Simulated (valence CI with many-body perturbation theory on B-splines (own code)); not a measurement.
**Ra³⁹⁺: magnetic and hyperfine properties of the levels**

Calculated by valence CI with perturbative core correlation (CI+MBPT): three valence electrons over a frozen Dirac-Fock core [Kr] 4d10, radial functions for each j: 7 s, 7 p, 7 d, 7 f, 4 g, 2 h, with the one-electron correlation potential Σ1, the two-electron term Σ2, the three-electron term Σ3, Breit, model QED; selected CI, second order for the rest, scaled by the run's own slope (own B-spline code, finite nucleus).

No measured spectrum was set against this ion. As an estimate, large intervals hold to a few tenths of a per cent, small ones and those within an open d or f shell to about a per cent. Excitations out of the core, of the other parity, are not computed and may begin above about 225 eV (a cautious bound); beyond it only levels of the ground parity were kept, without lifetimes.

A/g_I is the dipole constant over the nuclear g factor μ/I (μ in nuclear magnetons, uniformly magnetised nucleus), B/Q the quadrupole constant per barn. Both hold the static response of the core; the bare values leave it out. Large factors of s and p1/2 electrons are usually good to 5 to 10 %; those of open d and f shells near neutrality can be off by tens of per cent, and small factors of p3/2, d and f electrons come from cancelling terms and can be off by a factor of two or in sign, in half-filled shells by more. B is blank for J = 1/2, where it vanishes, and for nearly pure S terms. Energies count from the lowest level.

Levels are named by their leading jj configuration (3d3/2^4 stands for four electrons in 3d with j = 3/2), which in mixed levels can hold well under half, so a name can repeat and another be missing. Letters in brackets count levels of one name in rising energy.

| Level | E (eV) | g | A/g_I (MHz) | A/g_I bare | B/Q (MHz/b) | B/Q bare |
| --- | --- | --- | --- | --- | --- | --- |
| (4f5/2^3) J=9/2 | 0.000 | 0.794 | 10300 | 10000 | 1850 | 1710 |
| (4f5/2^3) J=3/2 | 6.496 | 0.757 | 10600 | 10200 | -958 | -879 |
| (4f5/2^2 4f7/2) J=11/2 [a] | 9.416 | 0.973 | 7640 | 7740 | 3640 | 3290 |
| (4f5/2^3) J=5/2 | 10.372 | 0.781 | 10200 | 9890 | 1780 | 1650 |
| (4f5/2^2 4f7/2) J=9/2 [a] | 13.135 | 1.001 | 7620 | 7810 | -3680 | -3380 |
| (4f5/2^2 4f7/2) J=13/2 | 14.555 | 1.035 | 7090 | 7350 | 8960 | 8120 |
| (4f5/2^2 4f7/2) J=5/2 [a] | 15.346 | 0.964 | 7450 | 7490 | -7170 | -6570 |
| (4f5/2^2 4f7/2) J=3/2 [a] | 15.555 | 1.346 | 2710 | 3660 | -3330 | -3100 |
| (4f5/2^2 4f7/2) J=7/2 [a] | 15.717 | 1.006 | 7430 | 7630 | -7870 | -7220 |
| (4f5/2^2 4f7/2) J=15/2 | 17.816 | 1.063 | 6920 | 7270 | 15500 | 14100 |
| (4f5/2^2 4f7/2) J=7/2 [b] | 18.297 | 1.058 | 6150 | 6400 | 4140 | 3740 |
| (4f5/2^2 4f7/2) J=1/2 | 20.668 | 0.277 | 21300 | 20200 |  |  |
| (4f5/2^2 4f7/2) J=11/2 [b] | 20.751 | 1.062 | 6530 | 6840 | 5540 | 4930 |
| (4f5/2^2 4f7/2) J=3/2 [b] | 20.800 | 1.071 | 6860 | 7230 | 2350 | 2200 |
| (4f5/2^2 4f7/2) J=5/2 [b] | 20.954 | 1.127 | 6010 | 6490 | 6670 | 6140 |
| (4f5/2^2 4f7/2) J=9/2 [b] | 21.919 | 1.125 | 5600 | 6040 | 5270 | 4740 |
| (4f5/2 4f7/2^2) J=13/2 [a] | 22.400 | 1.011 | 6650 | 6780 | 10100 | 9190 |
| (4f5/2 4f7/2^2) J=9/2 [a] | 25.333 | 1.072 | 6430 | 6760 | -4580 | -4150 |
| (4f5/2 4f7/2^2) J=15/2 | 25.863 | 1.065 | 6190 | 6470 | 15100 | 13700 |
| (4f5/2 4f7/2^2) J=7/2 [a] | 25.974 | 1.057 | 5930 | 6160 | -7080 | -6470 |
| (4f5/2 4f7/2^2) J=11/2 [a] | 26.459 | 1.067 | 5860 | 6120 | 2890 | 2570 |
| (4f5/2 4f7/2^2) J=3/2 [a] | 27.320 | 1.240 | 2560 | 3100 | -1190 | -1050 |
| (4f5/2 4f7/2^2) J=5/2 [a] | 29.078 | 1.178 | 4460 | 4970 | -7890 | -7220 |
| (4f5/2 4f7/2^2) J=9/2 [b] | 29.931 | 1.049 | 5870 | 6060 | 6230 | 5680 |
| (4f5/2 4f7/2^2) J=7/2 [b] | 30.327 | 1.337 | 2930 | 3870 | 13000 | 11800 |
| (4f5/2 4f7/2^2) J=11/2 [b] | 30.571 | 1.112 | 5840 | 6260 | 1910 | 1710 |
| (4f5/2 4f7/2^2) J=1/2 | 30.844 | 0.376 | 17500 | 16500 |  |  |
| (4f5/2 4f7/2^2) J=13/2 [b] | 31.719 | 1.056 | 6500 | 6790 | 9530 | 8730 |
| (4f5/2 4f7/2^2) J=17/2 | 32.503 | 1.054 | 6390 | 6650 | 25800 | 23500 |
| (4f5/2 4f7/2^2) J=3/2 [b] | 32.601 | 1.008 | 7200 | 7370 | 6690 | 6060 |
| (4f5/2 4f7/2^2) J=5/2 [b] | 34.107 | 1.000 | 7930 | 8150 | -387 | -309 |
| (4f7/2^3) J=15/2 | 36.096 | 1.064 | 5520 | 5730 | 14300 | 13000 |
| (4f7/2^3) J=9/2 | 36.479 | 1.123 | 5270 | 5660 | -2550 | -2310 |
| (4f5/2 4f7/2^2) J=7/2 [c] | 38.508 | 1.031 | 4990 | 5020 | 19700 | 18000 |
| (4f5/2 4f7/2^2) J=7/2 [d] | 39.552 | 1.084 | 6650 | 7050 | 4100 | 3740 |
| (4f5/2 4f7/2^2) J=9/2 [c] | 40.309 | 1.072 | 6170 | 6470 | 3100 | 2890 |
| (4f7/2^3) J=3/2 | 40.818 | 1.079 | 5310 | 5550 | -8140 | -7380 |
| (4f7/2^3) J=11/2 | 40.933 | 1.102 | 5240 | 5560 | 2890 | 2650 |
| (4f7/2^3) J=5/2 | 43.251 | 1.119 | 6010 | 6460 | 12100 | 11000 |
| (4f5/2 4f7/2^2) J=5/2 [c] | 53.369 | 0.879 | 8560 | 8410 | 17800 | 16300 |

Cost: the calculation behind this needed 64 s on one thread of Intel Xeon at 2.3 GHz. The host was shared, so the time is rough.
